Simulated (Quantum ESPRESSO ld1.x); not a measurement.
Input (ld1.x (Quantum ESPRESSO 7.5)):

```
 &input
    atom='Np',
    iswitch=1,
    rel=2,
    dft='PZ',
    config='[Ar] 3d4 4s0 4p0',
    rel_dist='average',
    verbosity='high',
    lsmall=.true.,
    prefix='ld1',
    max_out_wfc=37,
    file_charge='ld1.rho',
 /
```

Output (excerpt):

```
     Program LD1 v.7.5 starts

     --------------------------- All-electron run ----------------------------

     dirac relativistic calculation

     atomic number is 93.00
     dft =PZ   lsd =0 sic =0 latt =0  beta=0.20 tr2=1.0E-14
     Exchange-correlation= PZ
                           (   1   1   0   0   0   0   0)
     mesh =2143 r(mesh) =  99.82319 a.u. xmin = -8.00 dx = 0.00800
     1 Ry =  13.60569312 eV, c = 137.03599908

     n l j   nl                  e(Ry)          e(Ha)          e(eV)
     Spin orbit split results
     1 0 0.5 1S 1( 2.00)   -9148.736773777   -4574.368386889-124474.9050071
     2 0 0.5 2S 1( 2.00)   -2040.672631599   -1020.336315800 -27764.7655900
     2 1 0.5 2P 1( 2.00)   -1986.067276797    -993.033638399 -27021.8218897
     2 1 1.5 2P 1( 4.00)   -1685.929304957    -842.964652478 -22938.2367503
     3 0 0.5 3S 1( 2.00)    -776.715462441    -388.357731220 -10567.7522259
     3 1 0.5 3P 1( 2.00)    -754.789628650    -377.394814325 -10269.4360598
     3 1 1.5 3P 1( 4.00)    -677.664519950    -338.832259975  -9220.0954988
     3 2 1.5 3D 1( 1.60)    -647.540840456    -323.770420228  -8810.2419598
     3 2 2.5 3D 1( 2.40)    -631.210164960    -315.605082480  -8588.0518006
     4 0 0.5 4S 1( 0.00)    -400.660945891    -200.330472945  -5451.2698762
     4 1 0.5 4P 1( 0.00)    -391.127049890    -195.563524945  -5321.5546129
     4 1 1.5 4P 1( 0.00)    -361.876015093    -180.938007547  -4923.5740099
     Averaged results
     1 0     1S 1( 2.00)   -9148.736773777   -4574.368386889-124474.9050071
     2 0     2S 1( 2.00)   -2040.672631599   -1020.336315800 -27764.7655900
     2 1     2P 1( 6.00)   -1785.975295570    -892.987647785 -24299.4317968
     3 0     3S 1( 2.00)    -776.715462441    -388.357731220 -10567.7522259
     3 1     3P 1( 6.00)    -703.372889517    -351.686444758  -9569.8756858
     3 2     3D 1( 4.00)    -637.742435158    -318.871217579  -8676.9278643
     4 0     4S 1( 0.00)    -400.660945891    -200.330472945  -5451.2698762
     4 1     4P 1( 0.00)    -371.626360026    -185.813180013  -5056.2342109

     final scf error:  1.3E-16 reached in  19 iterations

     Etot =  -46532.064020 Ry,  -23266.032010 Ha, -633100.983433 eV

     Ekin =   59572.494140 Ry,   29786.247070 Ha,  810525.073834 eV
     Encl = -110865.599408 Ry,  -55432.799704 Ha,-1508403.323438 eV
     Eh   =    5286.178213 Ry,    2643.089106 Ha,   71922.118556 eV
     Exc  =    -525.136964 Ry,    -262.568482 Ha,   -7144.852384 eV

     normalization and overlap integrals

     s(1S/1S) =  1.000000  <r> =   0.0134  <r2> =    0.0003  r(max) =   0.0079
     LC norm =  0.86911446 + SC norm =  0.13088554 =  1.00000000
     s(2S/2S) =  1.000000  <r> =   0.0553  <r2> =    0.0037  r(max) =   0.0476
     LC norm =  0.96880663 + SC norm =  0.03119337 =  1.00000000
     s(2P/2P) =  1.000000  <r> =   0.0447  <r2> =    0.0025  r(max) =   0.0346
     LC norm =  0.96876866 + SC norm =  0.03123134 =  1.00000000
     s(2P/2P) =  1.000000  <r> =   0.0549  <r2> =    0.0037  r(max) =   0.0429
     LC norm =  0.97360345 + SC norm =  0.02639655 =  1.00000000
     s(3S/3S) =  1.000000  <r> =   0.1387  <r2> =    0.0221  r(max) =   0.1315
     LC norm =  0.98830931 + SC norm =  0.01169069 =  1.00000000
     s(3P/3P) =  1.000000  <r> =   0.1296  <r2> =    0.0197  r(max) =   0.1214
     LC norm =  0.98839260 + SC norm =  0.01160740 =  1.00000000
     s(3P/3P) =  1.000000  <r> =   0.1457  <r2> =    0.0246  r(max) =   0.1380
     LC norm =  0.98971545 + SC norm =  0.01028455 =  1.00000000
     s(3D/3D) =  1.000000  <r> =   0.1243  <r2> =    0.0179  r(max) =   0.1051
     LC norm =  0.98994035 + SC norm =  0.01005965 =  1.00000000
     s(3D/3D) =  1.000000  <r> =   0.1290  <r2> =    0.0192  r(max) =   0.1085
     LC norm =  0.99026144 + SC norm =  0.00973856 =  1.00000000
     s(4S/4S) =  1.000000  <r> =   0.2663  <r2> =    0.0802  r(max) =   0.2680
     LC norm =  0.99418797 + SC norm =  0.00581203 =  1.00000000
     s(4P/4P) =  1.000000  <r> =   0.2592  <r2> =    0.0766  r(max) =   0.2617
     LC norm =  0.99425538 + SC norm =  0.00574462 =  1.00000000
     s(4P/4P) =  1.000000  <r> =   0.2812  <r2> =    0.0899  r(max) =   0.2858
     LC norm =  0.99472422 + SC norm =  0.00527578 =  1.00000000

     LC charge = 21.38059095 + SC charge =  0.61940905 = 22.00000000

     ------------------------ End of All-electron run ------------------------
```

Run on one thread of a shared host, so times are rough (Intel(R) Xeon(R) Processor @ 2.60GHz): 0.57 s of CPU time, 0.77 s wall, 19 iterations on 2143 mesh points.
